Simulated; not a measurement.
Program: an electronic-structure code.

input.yaml

```yaml
crystal:
  periodic: [false, false, false]
  atoms:
    - { symbol: Ti, position_ang: [-0.431283, -0.108593, 0.20198] }
    - { symbol: Cl, position_ang: [-0.449452, 0.308969, 2.378938] }
    - { symbol: F, position_ang: [1.129334, 0.228471, -0.463492] }
    - { symbol: O, position_ang: [-1.592584, 0.897339, -0.580783] }
    - { symbol: Si, position_ang: [-2.73492, 1.87481, -1.32594] }
    - { symbol: H, position_ang: [-4.055536, 1.565699, -0.747564] }
    - { symbol: H, position_ang: [-2.375771, 3.282121, -1.07292] }
    - { symbol: H, position_ang: [-2.719838, 1.582007, -2.77064] }
    - { symbol: F, position_ang: [-0.841908, -1.761466, -0.100146] }
    - { symbol: "N", position_ang: [2.102004, -2.419397, 1.31165] }
    - { symbol: H, position_ang: [1.335439, -2.89649, 0.871966] }
    - { symbol: H, position_ang: [2.477045, -1.746275, 0.668019] }
    - { symbol: H, position_ang: [1.759367, -1.935496, 2.121432] }
basis:
  gaussian: { orbitals: def2-SVP }
hamiltonian:
  xc: hf
neb:
  order_check: false
  images: 0
  f_tol: 0.03
  max_iterations: 8
  climbing: true
  final_atoms:
    - { symbol: Ti, position_ang: [0.50543343, -0.7171308, -0.90073433] }
    - { symbol: Cl, position_ang: [-0.3265096, 0.95683105, 2.92215687] }
    - { symbol: F, position_ang: [1.95904169, 0.22625289, -1.06586939] }
    - { symbol: O, position_ang: [-0.95129064, 0.24811795, -0.80868555] }
    - { symbol: Si, position_ang: [-2.28518912, 1.23447614, -0.65664986] }
    - { symbol: H, position_ang: [-3.18994248, 0.65936517, 0.35840499] }
    - { symbol: H, position_ang: [-1.85074793, 2.58610649, -0.25709618] }
    - { symbol: H, position_ang: [-2.97514757, 1.29452942, -1.961606] }
    - { symbol: F, position_ang: [0.39655968, -1.82036434, -2.25029073] }
    - { symbol: "N", position_ang: [0.66257071, -1.65158592, 0.71063377] }
    - { symbol: H, position_ang: [-0.09779989, -2.15094104, 1.14109849] }
    - { symbol: H, position_ang: [1.54308052, -2.01959147, 1.03137823] }
    - { symbol: H, position_ang: [0.2118382, 0.02563346, 2.22975968] }
  initial_path:
    images:
      - { positions_ang: [[-0.431283, -0.108593, 0.20198], [-0.449452, 0.308969, 2.378938], [1.129334, 0.228471, -0.463492], [-1.592584, 0.897339, -0.580783], [-2.73492, 1.87481, -1.32594], [-4.055536, 1.565699, -0.747564], [-2.375771, 3.282121, -1.07292], [-2.719838, 1.582007, -2.77064], [-0.841908, -1.761466, -0.100146], [2.102004, -2.419397, 1.31165], [1.335439, -2.89649, 0.871966], [2.477045, -1.746275, 0.668019], [1.759367, -1.935496, 2.121432]] }
      - { positions_ang: [[-0.21553628, -0.05485254, 0.10109334], [-0.22588206, 0.15789321, 2.54956597], [1.42790264, 0.11103621, -0.5355359], [-1.24644376, 1.23144614, -0.61269086], [-2.62183071, 1.74881794, -1.22614981], [-3.68941545, 1.20439026, -0.47330078], [-2.67169595, 3.14549107, -1.10102293], [-2.6774285, 1.32423564, -2.62045055], [-0.85303577, -1.62794609, -0.3528952], [1.66470583, -2.14566646, 1.03132612], [1.06089945, -2.866088, 0.80423436], [2.34838906, -1.74735331, 0.88534157], [1.30126852, -1.60970509, 2.04298467]] }
      - { positions_ang: [[0.00021044, -0.00111209, 0.00020668], [-0.00231213, 0.00681742, 2.72019395], [1.72647128, -0.00639858, -0.6075798], [-0.90030352, 1.56555327, -0.64459872], [-2.50874141, 1.62282588, -1.12635963], [-3.3232949, 0.84308153, -0.19903756], [-2.9676209, 3.00886115, -1.12912586], [-2.635019, 1.06646427, -2.47026109], [-0.86416354, -1.49442617, -0.6056444], [1.22740765, -1.87193591, 0.75100224], [0.78635989, -2.83568599, 0.73650272], [2.21973311, -1.74843161, 1.10266414], [0.84317003, -1.28391418, 1.96453734]] }
      - { positions_ang: [[0.25282193, -0.35912144, -0.45026382], [-0.16441086, 0.48182423, 2.82117541], [1.84275649, 0.10992716, -0.83672459], [-0.92579708, 0.90683561, -0.72664214], [-2.39696527, 1.42865101, -0.89150474], [-3.25661869, 0.75122335, 0.07968372], [-2.40918441, 2.79748382, -0.69311102], [-2.80508329, 1.18049685, -2.21593355], [-0.23380193, -1.65739526, -1.42796756], [0.94498918, -1.76176092, 0.73081801], [0.34428, -2.49331352, 0.93880061], [1.88140682, -1.88401154, 1.06702118], [0.52750412, -0.62914036, 2.09714851]] }
      - { positions_ang: [[0.50543343, -0.7171308, -0.90073433], [-0.3265096, 0.95683105, 2.92215687], [1.95904169, 0.22625289, -1.06586939], [-0.95129064, 0.24811795, -0.80868555], [-2.28518912, 1.23447614, -0.65664986], [-3.18994248, 0.65936517, 0.35840499], [-1.85074793, 2.58610649, -0.25709618], [-2.97514757, 1.29452942, -1.961606], [0.39655968, -1.82036434, -2.25029073], [0.66257071, -1.65158592, 0.71063377], [-0.09779989, -2.15094104, 1.14109849], [1.54308052, -2.01959147, 1.03137823], [0.2118382, 0.02563346, 2.22975968]] }
```

Command:

```bash
$ dft run input.yaml --threads 4 --pin off --max-ram 5120MiB --backend cpu --events-out ev --progress --plain --runs-dir out
```

Task: What happens when this is run?

Result: The program refused the input.

```
Error: 2 input errors — fix all and re-run
  1. invalid value for `neb.images`: must be ≥ 1; got 0
  2. invalid value for `neb.initial_path`: its number of entries is 5 where neb.images is 0 — a listed band holds both endpoints and every movable image in path order, neb.images + 2 = 2 entries, and is never re-spaced: set neb.images to 3, or list 2 entries
```

Timing: the run behind this (13 atoms in its input) lasted 0.08 s of wall time on 4 threads of Intel Xeon at 2.5 GHz (Skylake/Cascade Lake). The host was shared with other jobs. The program was a development build.
